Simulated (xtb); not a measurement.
xtb input:

```bash
xtb mol.xyz --gfn 2 --sp --chrg 0 --uhf 0
```
mol.xyz:
```
3

Al    -0.00000000    -0.00000000    -1.16094063
O     -0.00000000    -0.00000000    -2.75812979
Br     0.00000000     0.00000000     1.06163619
```

Predict the final energy.

-9.29868 Eh (GFN2-xTB).
